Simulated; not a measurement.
`C/C=N\[SiH2]C` + `C=CS` → `C=CS[SiH2]C` + `CC=N`  (ligand exchange at the Si–N bond)

Computed with an electronic-structure code on PBE0-D4/def2-TZVP structures; ΔE is electronic, products minus reactants. CCSD(T)/CBS is the MP2 limit (def2-TZVPP, def2-QZVPP) plus CCSD(T) − MP2 in def2-TZVPP, frozen cores. This one scheme is used for every species. Functionals use def2-TZVPP. Each species was taken in one conformer, which may not be the lowest.

```json
{"level": "r2SCAN-D4", "ΔE (kJ/mol)": "-22.8"}
{"level": "r2SCAN", "ΔE (kJ/mol)": "-22.8"}
```

Task: What does CCSD(T)/CBS give? (An estimate is asked.)

Result: Computed: -25.7 kJ/mol. The listed levels differ from it by 2.9, 2.9 kJ/mol.

Largest T1 diagnostic among the species: 0.012.

In def2-TZVPP, CCSD(T) changes the Hartree–Fock value by −8.1 kJ/mol (the triples alone add −1.6 kJ/mol) and MP2 changes it by −9.2 kJ/mol. Leaving LDA and LC-ωPBE aside and taking each functional with its dispersion term where it has one, the values, not all of them listed here, spread over 10.4 kJ/mol, from HSE06-D4 to CAM-B3LYP-D4. LDA lies +6.3 kJ/mol from PBE without D4.

CCSD(T)/CBS has its own doubt, a few kJ/mol and more with outer-core shells, so smaller differences from it don't rank the levels.

Wall-clock times of runs on species here (7 to 14 atoms): LC-wPBE/def2-TZVPP single point (2 runs), 0.7 to 3.4 s each; CCSD(T)/def2-QZVPP single point, 5.6 min. They ran on 4 threads of Arm Neoverse V1 or Intel Xeon Platinum 8488C. The hosts were shared, so the times are rough. The program was a development build.
